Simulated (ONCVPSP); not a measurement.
## Logarithmic derivatives: zirconium (Zr), ONCV

Zr (Z = 40), optimised norm-conserving Vanderbilt (ONCV), made with ONCVPSP 4.0.1 (PBE, fully relativistic). Core [Ar] 3d10, reference 4s2 4p6 4d2 5s1.5 5p0.5. Waves: 4s+5s: rc 2.10 bohr, ncon 4, nbas 8, qcut 6.2 1/bohr, 2 projectors; 4p+5p: rc 1.85 bohr, ncon 4, nbas 8, qcut 9.2 1/bohr, 2 projectors; 4d: rc 2.75 bohr, ncon 3, nbas 8, qcut 5.2 1/bohr, 2 projectors, debl 3.9 Ha. Local part: polynomial inside 1.75 bohr (lpopt 5, dvloc0 -1 Ha). Core correction: Teter function, parameters optimised by the program.

Open shells are filled in proportion to 2j + 1.

The phase is arctan(r·R′/R) of the radial function R(r), unwrapped; energies in Ha, scanned from -4 to 5 Ha. A pole is an energy at which the radial function vanishes at the test radius. The pseudo phase is shifted by a multiple of π to meet the all-electron one at the reference energy, and phase errors are pseudo minus all-electron; the curves can meet again beyond the range given. Levels narrower than the energy grid can be missing from the lists of poles.

```
channel  radius (bohr)  reference energy (Ha)  poles, all-electron  poles, pseudo  unbroken range about the reference energy with phases within 0.05 rad  phase error 1 Ha above the reference energy (rad)
      s           2.13                  -0.18          -1.84, 3.50    -1.84, 3.34                                                              below 4.3                                             -0.002
   p3/2           1.88                  -0.06                -0.51          -0.51                                                        the whole range                                             -0.000
   p1/2           1.88                  -0.07                -0.63          -0.63                                                        the whole range                                             -0.000
   d5/2           2.79                  -0.15           0.12, 2.77     0.13, 2.81                                                              below 0.7                                             +0.118
   d3/2           2.79                  -0.16           0.11, 2.75     0.12, 2.80                                                              below 0.7                                             +0.126
```

Phases in the d3/2 channel:

```json
{"E (Ha)": "-3.98", "all-electron": "1.424", "pseudo": "1.423"}
{"E (Ha)": "-3.50", "all-electron": "1.412", "pseudo": "1.411"}
{"E (Ha)": "-3.02", "all-electron": "1.397", "pseudo": "1.397"}
{"E (Ha)": "-2.54", "all-electron": "1.377", "pseudo": "1.377"}
{"E (Ha)": "-2.06", "all-electron": "1.349", "pseudo": "1.349"}
{"E (Ha)": "-1.58", "all-electron": "1.305", "pseudo": "1.305"}
{"E (Ha)": "-1.10", "all-electron": "1.220", "pseudo": "1.221"}
{"E (Ha)": "-0.62", "all-electron": "0.936", "pseudo": "0.939"}
{"E (Ha)": "-0.14", "all-electron": "-1.186", "pseudo": "-1.186"}
{"E (Ha)": "0.34", "all-electron": "-1.740", "pseudo": "-1.729"}
{"E (Ha)": "0.82", "all-electron": "-2.279", "pseudo": "-2.169"}
{"E (Ha)": "1.30", "all-electron": "-4.084", "pseudo": "-3.900"}
{"E (Ha)": "1.78", "all-electron": "-4.510", "pseudo": "-4.471"}
{"E (Ha)": "2.26", "all-electron": "-4.637", "pseudo": "-4.621"}
{"E (Ha)": "2.74", "all-electron": "-4.711", "pseudo": "-4.704"}
{"E (Ha)": "3.22", "all-electron": "-4.777", "pseudo": "-4.774"}
{"E (Ha)": "3.70", "all-electron": "-4.871", "pseudo": "-4.871"}
{"E (Ha)": "4.18", "all-electron": "-5.135", "pseudo": "-5.116"}
{"E (Ha)": "4.66", "all-electron": "-7.015", "pseudo": "-6.721"}
```

Cost: the ONCVPSP run behind this took 9.8 s of wall time on one thread (processor not recorded).
